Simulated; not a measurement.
Values are calculated unless marked as measured or tabulated.
Orbital eigenvalues (eV) of neutral mendelevium, [Rn] 5f13 7s2, at several levels of relativity; Dirac values are averaged over j with weights 2j + 1. Spin-unpolarised spherical Kohn-Sham, LDA (Slater exchange, Perdew-Wang correlation), point nucleus unless stated (finite: rms radius 5.8921 fm), a radial shooting solver on a logarithmic mesh with Libxc functionals. A level marked "c x" has the speed of light scaled by that factor and shares open shells by 2j + 1; other Dirac levels either fill j = l - 1/2 first or share by 2j + 1.

| shell | non-rel. | Dirac, 2j+1 shares | Dirac, low j first | Dirac, 2j+1 shares, finite nucleus | change of magnitude, last against first (%) |
|---|---|---|---|---|---|
| 3d | -4681.5 | -4655.5 | -4655.3 | -4656.3 | -0.54 |
| 4s | -1470.1 | -1966.4 | -1966.3 | -1960.4 | +33.35 |
| 4p | -1319.6 | -1505.1 | -1505.0 | -1505.1 | +14.05 |
| 4d | -1037.1 | -1028.0 | -1027.8 | -1028.2 | -0.86 |
| 4f | -641.37 | -589.30 | -589.19 | -589.50 | -8.09 |
| 5s | -317.44 | -452.97 | -452.87 | -451.31 | +42.17 |
| 5p | -255.63 | -301.92 | -301.83 | -301.94 | +18.12 |
| 5d | -145.50 | -140.80 | -140.72 | -140.87 | -3.18 |
| 6s | -40.029 | -61.918 | -61.885 | -61.611 | +53.91 |
| 6p | -23.501 | -27.360 | -27.340 | -27.380 | +16.51 |
| 5f | -15.022 | -5.3841 | -5.3339 | -5.4272 | -63.87 |
| 7s | -3.4816 | -4.3188 | -4.3174 | -4.3059 | +23.68 |

Timing: 4 timed runs behind this needed 0.14 to 0.25 s of wall time each, on one thread (processor not recorded).
